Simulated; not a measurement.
Reaction (formal exchange of groups at a B–C bond): `C=CBB(C)F` + `COCO` → `BB(C)F` + `C=COCOC`

Gas-phase electronic energies from the program, PBE0-D4/def2-TZVP geometries. CCSD(T)/CBS is the MP2 limit (def2-TZVPP, def2-QZVPP) plus CCSD(T) − MP2 in def2-TZVPP, frozen cores. This one scheme is used for every species. Functionals use def2-TZVPP. One conformer a species, not always the lowest.

`C=CBB(C)F`:

```xyz
13

C     2.679   -0.421    0.515
C     1.498    0.209    0.500
B     0.418   -0.159   -0.537
B    -1.110    0.554   -0.655
C    -2.399    0.017    0.054
F    -1.269    1.632   -1.439
H     3.470   -0.176    1.220
H     2.892   -1.215   -0.196
H     1.343    0.997    1.236
H     0.704   -1.060   -1.285
H    -3.051    0.833    0.378
H    -2.968   -0.562   -0.687
H    -2.205   -0.649    0.897
```

`COCO`:

Z-matrix (Å, degrees):
```
C
O 1 1.410
H 1 1.090 2 107.2
H 1 1.098 2 110.9 3 118.9
H 1 1.094 2 111.6 3 -119.7
C 2 1.391 1 113.3 3 -179.1
O 6 1.398 2 113.5 1 -67.9
H 6 1.095 2 105.4 1 169.5
H 6 1.097 2 111.0 1 50.4
H 7 0.962 6 108.0 2 -64.4
```

`BB(C)F`:

Cartesian coordinates in Å:
```
B 1.609 -0.031 0.201
B -0.016 -0.394 0.428
C -1.175 0.243 -0.410
F -0.374 -1.267 1.380
H 2.292 -0.642 -0.571
H 2.137 0.894 0.751
H -0.851 0.854 -1.255
H -1.773 0.881 0.254
H -1.850 -0.537 -0.777
```

`C=COCOC`:

Cartesian coordinates in Å:
```
C -2.562 0.465 -0.097
C -1.330 0.641 0.355
O -0.269 0.801 -0.473
C 0.986 0.815 0.162
O 1.345 -0.410 0.691
C 1.556 -1.406 -0.288
H -2.776 0.421 -1.157
H -3.378 0.367 0.605
H -1.098 0.671 1.417
H 1.688 1.143 -0.614
H 0.982 1.519 1.001
H 0.635 -1.634 -0.832
H 1.897 -2.298 0.236
H 2.325 -1.093 -1.005
```

| species | PBE-D4 energy (Eh) |
| --- | --- |
| `C=CBB(C)F` | -267.85019 |
| `COCO` | -230.08496 |
| `BB(C)F` | -190.50723 |
| `C=COCOC` | -307.39956 |

Task: Work out ΔE.

Result: ΔE = (-190.50723) + (-307.39956) − (-267.85019) − (-230.08496) = 0.02836 Eh = +0.77 eV. CCSD(T)/CBS gives +0.83 eV.

Largest T1 diagnostic among the species: 0.012.

In def2-TZVPP, CCSD(T) changes the Hartree–Fock value by +0.06 eV (the triples alone add +0.00 eV) and MP2 changes it by +0.10 eV.

Wall-clock times of runs on species here (9 to 14 atoms): PBE-D4/def2-TZVPP single point (4 runs), 1.9 to 2.9 s each on 2 to 4 threads, plus one NVIDIA H100 GPU for one of the runs; MP2/def2-QZVPP single point (3 runs), 3.2 to 36 s each on 2 to 4 threads, plus one NVIDIA H100 GPU for one of the runs; CCSD(T)/def2-TZVPP single point (4 runs), 4.1 s to 5 min each on 2 to 4 threads, plus one NVIDIA H100 GPU for 2 of the runs; PBE0-D4/def2-TZVP vibrational analysis, 75 s on 2 threads. They ran on various AMD EPYC and Arm Neoverse processors. The hosts and some GPUs were shared, and the program was a development build.
